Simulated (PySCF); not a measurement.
PBE against PBE0 for molecules with a metal or metalloid centre: HOMO–LUMO gap of the Kohn–Sham levels.

Values in eV, from PySCF. Where two bases are given, the first is that of PBE. PBE0 is a level with its own limits.

| system | basis | PBE | PBE0 | PBE − PBE0 |
|---|---|---|---|---|
| B(H)2(NMe2) singlet | def2-TZVP | 5.42 | 7.56 | -2.14 |
| Se(Cl)2 singlet | def2-TZVP | 2.14 | 4.30 | -2.16 |
| Al2(mu-Cl)2(Cl)4 singlet | def2-TZVP | 6.11 | 8.41 | -2.30 |
| Ga2(mu-F)2(Cl)4 singlet | def2-TZVP | 5.09 | 7.52 | -2.43 |
| Ga(Me)2(Cl) singlet | def2-TZVP | 4.86 | 6.94 | -2.08 |
| Cu(Cp)(CNMe) singlet | def2-SVP | 3.57 | 5.44 | -1.86 |
| B(Me)2(Ph) singlet | def2-SVP | 4.18 | 6.05 | -1.87 |
| In(All)(Me)2 singlet | def2-SVP | 3.03 | 4.77 | -1.73 |
| B(Me)2(iPr) singlet | def2-SVP | 5.22 | 7.60 | -2.38 |
| Si(H)(Et)(OMe)(OEt) singlet | def2-SVP | 6.62 | 8.92 | -2.30 |
| Ga(Vi)(OH)(NH2) singlet | def2-TZVP | 4.10 | 6.43 | -2.33 |
| Se(Et)(OMe) singlet | def2-TZVP | 3.26 | 5.48 | -2.22 |
| Sn(F)(Br)(Et)2 singlet | def2-SVP | 4.12 | 6.14 | -2.02 |
| B(H)(OMe)(SH) singlet | def2-TZVP | 5.55 | 7.74 | -2.19 |
| Cl[SiH2]/C=C/[Si](Cl)(Cl)Cl singlet | def2-TZVP | 4.61 | 6.82 | -2.20 |
| Ga(Cl)2(Ph) singlet | def2-TZVP | 4.27 | 6.01 | -1.74 |
| Al(Cl)(OH)2(NH3) singlet | def2-TZVP | 5.34 | 7.81 | -2.48 |
| B(H)(OH)(OiPr) singlet | def2-TZVP | 6.96 | 9.42 | -2.46 |
| C[SiH2]C[SiH2]Cl singlet | def2-TZVP | 6.38 | 8.54 | -2.16 |
| Ge(F)(Me)3 singlet | def2-TZVP | 7.10 | 9.23 | -2.13 |
| Al(Me)3(OMe2) singlet | def2-SVP | 5.57 | 7.75 | -2.18 |
| Ga(H)(OH)2 singlet | def2-TZVP | 5.72 | 8.16 | -2.44 |
| Si(F)3(I) singlet | def2-TZVP | 5.60 | 7.74 | -2.14 |
| In(SMe)3 singlet | def2-TZVP | 2.95 | 4.92 | -1.97 |

Q: What do these rows say about the size and sign of the difference from PBE0?

A: The mean difference from PBE0 is -2.16 eV (median -2.17) and the mean absolute one 2.16 eV (median 2.17); PBE lies above in 0 and below in 24 of 24 cases. It is closest for In(All)(Me)2 singlet (-1.73), Ga(Cl)2(Ph) singlet (-1.74), Cu(Cp)(CNMe) singlet (-1.86) and furthest off for Al(Cl)(OH)2(NH3) singlet (-2.48), B(H)(OH)(OiPr) singlet (-2.46), Ga(H)(OH)2 singlet (-2.44).
